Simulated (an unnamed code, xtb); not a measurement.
One start relaxed at several levels (xtb for GFN2-xTB, else the unnamed code in def2-TZVP; the unnamed code runs unrestricted): C3H9SeSi (intended: SMILES C[Si](C)(C)[Se]), torsions set: C1-Si2-C3-H9 = 90 deg, C1-Si2-C4-H12 = 180 deg.

```xyz
14

C     -1.7312    -0.3809     0.4140
Si     0.0218     0.3468     0.2307
C      0.3741     0.8234    -1.5816
C      1.3337    -0.8728     0.8840
Se     0.1312     2.2672     1.5021
H     -1.8688    -1.2314    -0.2469
H     -1.9106    -0.7139     1.4319
H     -2.4869     0.3601     0.1701
H      0.0781     1.8500    -1.7780
H      1.4318     0.7294    -1.8103
H     -0.1778     0.1843    -2.2652
H      2.3310    -0.4580     0.7793
H      1.3027    -1.8090     0.3363
H      1.1712    -1.0953     1.9339
```
Charge 0, spin multiplicity 2.

Bonds are judged by distance (1.2 times the sum of covalent radii, 1.32 for bridging hydrogen, 1.5 where pieces are held stiffly; atoms across a flat four-ring of two O, N, S or halogen bridges, and doubly bridged s-block atoms, are not joined).

The multiplicity alone is fixed; the levels may sit in different spatial states.

```
level     first stationary point  lowering from it (kcal/mol)  final structure  point group  C–Si bonds (Å)  Se–Si bonds (Å)   C–H bonds (Å)  lowest mode (cm⁻¹)  rough cost (core-s, shared machine)
--------  ----------------------  ---------------------------  ---------------  -----------  --------------  ---------------  --------------  ------------------  -----------------------------------
GFN2-xTB                 minimum                          0.0       same bonds          C3v           1.906            2.306  1.085 to 1.086                  89                                    -
PBE                      minimum                          0.0       same bonds           Cs  1.885 to 1.892            2.299  1.098 to 1.102                 113                                 1000
PBE0                     minimum                          0.0       same bonds           Cs  1.871 to 1.876            2.292  1.092 to 1.095                 109                                 2000
```

GFN2-xTB: This xTB method has no spin polarisation; the multiplicity only sets the occupations.
PBE, PBE0: At the end point <S²> = 0.75.
